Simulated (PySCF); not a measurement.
Telling isomers of C4H12BN apart by NMR

All values are calculated (PySCF 2.14.0 with density-fitted response routines): PBE0/pcSseg-1 with gauge-including orbitals, J couplings at B3LYP/pcJ-1 (spin–dipole term left out of most H,H and C,H couplings), geometry: PBE0-D3(BJ)/def2-SVP. One conformer, relativity neglected, gas phase, one averaged value for each set of equivalent atoms.

References, each an isolated molecule treated in the same way: TMS for ¹H (σ = 31.27 ppm) and ¹³C (σ = 184.41 ppm). Multiplet labels drop J under 1 Hz and among equivalent protons, and merge close values. Unscaled 3J(H,H) run several per cent high. Vicinal couplings that depend on rotamer populations or ring flexing (ring, CH–CH, X–H and H–F types) are those of the one conformer. Couplings to H on boron are left out. Carbons bonded to boron are broad in practice. Shifts are as computed. Against solution values, carbons near 30 ppm lie about +2 ppm off and those near 130 ppm about +5 ppm. Of 1211 compounds with measured shifts, 218 miss one by over three times the rms of a fit or turn the order of signals round; such compounds aren't used in these exercises. Across acyclic CH2–CH2 and CH–CH2 bonds, 3J(H,H) assumes equally populated rotamers. OH and NH positions are gas-phase values without hydrogen bonding to other molecules.

(1) Tabulate the signals of `[BH3-][NH2+]C1CCC1`, `C=C(C)[B@@H-](C)[NH3+]`, `CB(C)N(C)C` and their relative energies.

(2) What is the quickest way to tell C=C(C)[B@@H-](C)[NH3+] from CB(C)N(C)C?

(3) What is the quickest way to tell [BH3-][NH2+]C1CCC1 from C=C(C)[B@@H-](C)[NH3+]?

(4) What is the quickest way to tell [BH3-][NH2+]C1CCC1 from CB(C)N(C)C?

Answers

(1) 
```json
{"SMILES": "[BH3-][NH2+]C1CCC1", "carbon types": "1×CH 3×CH2", "δC": "52.6, 31.4, 15.8", "δH": "3.05 (m, 1H), 2.52 (br s, 2H), 2.28 (m, 2H), 1.87 (br, 3H), 1.65 (m, 1H), 1.65 (m, 1H), 1.56 (m, 2H)", "E rel. (kcal/mol)": "47.0"}
{"SMILES": "C=C(C)[B@@H-](C)[NH3+]", "carbon types": "1×C 1×CH2 2×CH3", "δC": "176.6, 107.4, 27.9, 6.6", "δH": "4.96 (quint, 1H), 4.04 (dq, 1H), 2.66 (br s, 3H), 2.56 (br, 1H), 1.88 (t, 3H), -0.14 (s, 3H)", "E rel. (kcal/mol)": "28.2"}
{"SMILES": "CB(C)N(C)C", "carbon types": "4×CH3", "δC": "40.0, 6.4", "δH": "2.66 (s, 6H), 0.42 (s, 6H)", "E rel. (kcal/mol)": "0.0"}
```

Energies are electronic energies at PBE0/pcSseg-1 on these geometries, without zero-point or thermal terms, each for the one conformer computed, which needn't be the lowest.

(2) Count the carbon signals: 4 against 2. The first has a fully substituted alkene carbon (C) at 176.6 ppm, the second a methyl carbon bonded to N (CH3) at 40.0 ppm. In the proton spectra the most deshielded non-exchanging signals are 4.96 (quint, J = 2.1 Hz, 1H) and 2.66 (s, 6H).

(3) Count the carbon signals: 3 against 4. The first has an sp3 CH bonded to N at 52.6 ppm, the second a fully substituted alkene carbon (C) at 176.6 ppm. In the proton spectra the most deshielded non-exchanging signals are 3.05 (m, 1H) and 4.96 (quint, J = 2.1 Hz, 1H).

(4) Count the carbon signals: 3 against 2. The first has an sp3 CH bonded to N at 52.6 ppm, the second a methyl carbon bonded to N (CH3) at 40.0 ppm.

Wall-clock times with 18 atoms in the input: PBE0/pcSseg-1 NMR shielding (3 runs), 14 to 19 s each; B3LYP/pcJ-1 indirect spin-spin coupling (3 runs), 48 to 75 s each. They ran on one thread (processor not recorded). The times give a sense of scale, and aren't a controlled comparison.
